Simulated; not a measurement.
Question: All-electron atom: Md24+ in [Xe] 4f14 5d9. Method: scalar-relativistic Kohn-Sham, PBE, spin-unpolarised, spherical densities, point nucleus; computed with a radial shooting solver on a logarithmic mesh with Libxc functionals. Some entries of the table are withheld. Estimate them.

| orbital | occ. | eigenvalue (hartree) | <1/r> (bohr^-1) |
|---|---|---|---|
| 1s | 2 | -5413.008 | (1) |
| 2s | 2 | -1068.072 | 34.91 |
| 2p | 6 | -856.1756 | 27.27 |
| 3s | 2 | -293.7705 | 12.71 |
| 3p | 6 | -236.2501 | 10.60 |
| 3d | 10 | -194.0151 | 9.715 |
| 4s | 2 | (2) | 5.581 |
| 4p | 6 | -75.72696 | 4.760 |
| 4d | 10 | -59.59313 | 4.297 |
| 4f | 14 | (3) | 3.967 |
| 5s | 2 | -37.51976 | 2.657 |
| 5p | 6 | -31.15983 | 2.292 |
| 5d | 9 | -25.15439 | 2.022 |
| 6s | 0 | (4) | 1.451 |
| 6p | 0 | -16.98671 | 1.285 |

Answer: 
(1) 1s <1/r> (bohr^-1): 148.2
(2) 4s eigenvalue (hartree): -94.48130
(3) 4f eigenvalue (hartree): -43.46800
(4) 6s eigenvalue (hartree): -19.54077

Timing: the run behind this needed 0.18 s (wall time) on one thread (processor not recorded).
